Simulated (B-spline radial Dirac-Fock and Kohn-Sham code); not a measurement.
**Scattering functions of Lr³⁺**

System: lawrencium as Lr³⁺ in the configuration 1s2 2s2 2p6 3s2 3p6 3d10 4s2 4p6 4d10 4f14 5s2 5p6 5d10 5f14 6s2 6p6, inside a Watson sphere of charge -3 and radius 2 Å (a model of the Madelung potential; inside it an electron's potential energy is raised by 21.6 eV).

Input of the calculation (task.json; shells as n, l, electrons):

```json
{"items": [{
  "Z": 103,
  "q": 3,
  "cfg": [[1, 0, 2], [2, 0, 2], [2, 1, 6], [3, 0, 2], [3, 1, 6], [3, 2, 10], [4, 0, 2], [4, 1, 6], [4, 2, 10], [4, 3, 14], [5, 0, 2], [5, 1, 6], [5, 2, 10], [5, 3, 14], [6, 0, 2], [6, 1, 6]],
  "A": 266,
  "rrms": 5.9465,
  "watson": [-3, 2.0],
  "do": ["scatter"],
  "s": [0.0, 0.05, 0.1, 0.15, 0.2, 0.25, 0.3, 0.35, 0.4, 0.45, 0.5, 0.6, 0.7, 0.8, 0.9, 1.0, 1.1, 1.2, 1.4, 1.6, 1.8, 2.0, 2.5, 3.0, 3.5, 4.0, 5.0, 6.0],
  "pz": [0, 0.1, 0.2, 0.3, 0.4, 0.5, 0.6, 0.8, 1.0, 1.2, 1.4, 1.6, 1.8, 2.0, 2.5, 3.0, 4.0, 5.0, 7.0, 10.0, 15.0, 20.0, 30.0, 40.0, 60.0, 100.0],
  "hv_scatter": [5000, 8047.8, 10000, 20000, 50000, 200000, 500000, 1000000]
}]}
```

Launch: `python xray_run.py task.json out`

Method: configuration-average Dirac-Fock orbitals. Computed with an atomic code on a B-spline grid. f₀ is the Fourier transform of the spherical electron density, S the Waller-Hartree incoherent function, and s = sin θ/λ.

```
s (Å⁻¹)       f₀       S
      0  100.000   0.000
   0.05   99.160   0.912
    0.1   96.763   3.305
   0.15   93.133   6.417
    0.2   88.700   9.591
   0.25   83.888  12.541
    0.3   79.044  15.270
   0.35   74.398  17.858
    0.4   70.081  20.350
   0.45   66.140  22.744
    0.5   62.575  25.035
    0.6   56.451  29.324
    0.7   51.417  33.289
    0.8   47.211  36.956
    0.9   43.640  40.337
      1   40.559  43.471
    1.1   37.856  46.401
    1.2   35.440  49.140
    1.4   31.211  53.983
    1.6   27.533  57.927
    1.8   24.300  61.135
      2   21.520  63.869
    2.5   16.596  69.673
      3   13.898  74.605
    3.5   12.188  78.664
      4   10.717  81.836
      5    8.056  86.243
      6    6.225  89.230
```

f₀ starts at the number of electrons, 100, and has fallen to half at s ≈ 0.73 Å⁻¹. The sum of ⟨r²⟩ over the electrons is 46.15 bohr².
